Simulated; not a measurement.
All-electron atom: Np39+ in [Kr] 4d10 4f8. Method: scalar-relativistic Kohn-Sham, LDA (Slater exchange, VWN5 correlation), spin-polarised, spherical densities, finite nucleus; open shells are filled with parallel spins first (spin-orbit coupling, left out, can overturn this in heavy ions); Fermi nuclear charge, rms radius 5.7436 fm; computed with a radial shooting solver on a logarithmic mesh with Libxc functionals.

Unscreened Slater integrals over Kohn-Sham orbitals (eV). They are taken over the spin-up orbitals.

| integral | value |
|---|---|
| F0(4f,4f) | 79.129 |
| F2(4f,4f) | 42.015 |
| F4(4f,4f) | 27.443 |
| F6(4f,4f) | 20.086 |
| F0(4f,4d) | 75.766 |
| F2(4f,4d) | 37.810 |
| F4(4f,4d) | 24.563 |
| G1(4f,4d) | 39.388 |
| G3(4f,4d) | 26.977 |
| G5(4f,4d) | 19.761 |
| F0(4f,4p) | 76.300 |
| F2(4f,4p) | 38.612 |
| G2(4f,4p) | 31.133 |
| G4(4f,4p) | 22.708 |
| F0(4d,4d) | 74.004 |
| F2(4d,4d) | 37.741 |
| F4(4d,4d) | 25.625 |
| F0(4d,4p) | 74.409 |
| F2(4d,4p) | 38.168 |
| G1(4d,4p) | 47.775 |
| G3(4d,4p) | 30.458 |
| F0(4p,4p) | 75.004 |
| F2(4p,4p) | 39.079 |

Derived for the open shells (J is the average intra-shell exchange parameter used in DFT+U). 4f: F4/F2 = 0.653, F6/F2 = 0.478, J = (286 F2 + 195 F4 + 250 F6)/6435 = 3.479 eV.

Timing: the run behind this took 0.21 s on one thread (processor not recorded).
